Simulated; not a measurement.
`CB(N(C)C)N(C)C`, charge 0, multiplicity 1.

(1) Give a relaxed structure at PBE0-D4/def2-TZVP. (An estimate is asked.)

Results:

(1) Computed: 
Z-matrix (Å, degrees):
```
C
B 1 1.588
H 1 1.097 2 109.7
H 1 1.090 2 113.9 3 118.4
H 1 1.094 2 112.8 3 -118.4
N 2 1.428 1 118.8 3 71.0
N 2 1.430 1 120.7 3 -107.3
C 6 1.441 2 124.8 1 156.9
C 6 1.440 2 122.8 1 -14.7
C 7 1.440 2 123.8 1 -22.3
C 7 1.441 2 124.2 1 149.8
H 8 1.099 6 112.9 2 114.9
H 8 1.088 6 110.9 2 -7.1
H 8 1.098 6 109.8 2 -125.8
H 9 1.098 6 111.0 2 -128.4
H 9 1.088 6 111.1 2 -8.7
H 9 1.099 6 111.6 2 112.2
H 10 1.098 7 110.5 2 -131.1
H 10 1.088 7 111.3 2 -11.9
H 10 1.100 7 112.0 2 109.5
H 11 1.098 7 109.8 2 -124.9
H 11 1.100 7 112.9 2 115.9
H 11 1.088 7 111.0 2 -6.2
```
This is one stationary point; other conformers may exist.

Wall-clock time of a run on this molecule (23 atoms): PBE0-D4/def2-TZVP relaxation, 17 s. It ran on one NVIDIA H100 GPU, with 2 threads (processor not recorded). The GPU was shared, and the program was a development build.
